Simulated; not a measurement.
Results of a calculation; reference values are marked as such.
Species: No28+. Configuration: [Xe] 4f14 5d6.

Level of theory: non-relativistic Kohn-Sham, LB94 model potential, spin-polarised, spherical densities, point nucleus; open shells are filled with parallel spins first (spin-orbit coupling, left out, can overturn this in heavy ions); relativity is left out, which matters for an element this heavy (a radial shooting solver on a logarithmic mesh with Libxc functionals).

Energy parts (hartree):
part                   energy
kinetic            32518.3866
electron-nucleus  -74965.8680
Hartree            10451.8210
(The LB94 potential has no energy functional, so no total or exchange-correlation energy is given.)

Orbitals (lengths in bohr, moments of r in powers of bohr; <r^-3> diverges for s and p1/2; r(90%) holds 90 % of the orbital's charge):
| orbital | occ. | eigenvalue (hartree) | <r^-3> | r(90%) |
|---|---|---|---|---|
| 1s up | 1 | -4612.500 | - | 0.0263 |
| 1s down | 1 | -4612.504 | - | 0.0263 |
| 2s up | 1 | -841.3880 | - | 0.0944 |
| 2s down | 1 | -841.3569 | - | 0.0944 |
| 2p up | 3 | -818.0932 | 38990 | 0.0837 |
| 2p down | 3 | -818.0763 | 38990 | 0.0837 |
| 3s up | 1 | -240.7102 | - | 0.221 |
| 3s down | 1 | -240.6998 | - | 0.221 |
| 3p up | 3 | -228.9967 | 9047 | 0.214 |
| 3p down | 3 | -228.9800 | 9045 | 0.214 |
| 3d up | 5 | -207.0454 | 1666 | 0.191 |
| 3d down | 5 | -207.0092 | 1666 | 0.191 |
| 4s up | 1 | -84.36658 | - | 0.450 |
| 4s down | 1 | -84.34997 | - | 0.450 |
| 4p up | 3 | -78.72406 | 2478 | 0.451 |
| 4p down | 3 | -78.70464 | 2473 | 0.451 |
| 4d up | 5 | -68.14912 | 428.0 | 0.450 |
| 4d down | 5 | -68.12555 | 427.4 | 0.450 |
| 4f up | 7 | -53.40615 | 118.2 | 0.434 |
| 4f down | 7 | -53.38596 | 118.1 | 0.434 |
| 5s up | 1 | -38.34373 | - | 0.841 |
| 5s down | 1 | -38.25254 | - | 0.839 |
| 5p up | 3 | -35.87157 | 764.2 | 0.861 |
| 5p down | 3 | -35.77523 | 773.0 | 0.860 |
| 5d up | 5 | -31.37512 | 124.0 | 0.905 |
| 5d down | 1 | -31.27252 | 125.7 | 0.903 |
| 6s up | 0 | -22.25447 | - | 1.38 |
| 6s down | 0 | -22.17127 | - | 1.38 |
| 6p up | 0 | -21.06082 | 331.4 | 1.42 |
| 6p down | 0 | -20.98226 | 329.7 | 1.42 |

The highest occupied level is 5d down at -850.97 eV. For comparison, the ionisation energy in NIST's Atomic Spectra Database is 840 eV (theoretical). In exact Kohn-Sham theory the highest level is minus the ionisation energy, but local and semilocal functionals leave it too shallow, through self-interaction and a potential that decays too fast; potentials with the right tail come closer. The spin density at the nucleus is -4.583 e/bohr^3 (1s 0.324, 2s -3.056, 3s 1.109, 4s 5.691, 5s -8.651). Spin moment in Bohr magnetons: 4. The density falls to 0.001 e/bohr^3 at r = 1.51 bohr. The electron density at the nucleus is 7.689e+05 e/bohr^3.

Run time: the calculation behind this took 0.22 s of wall time on one thread (processor not recorded).
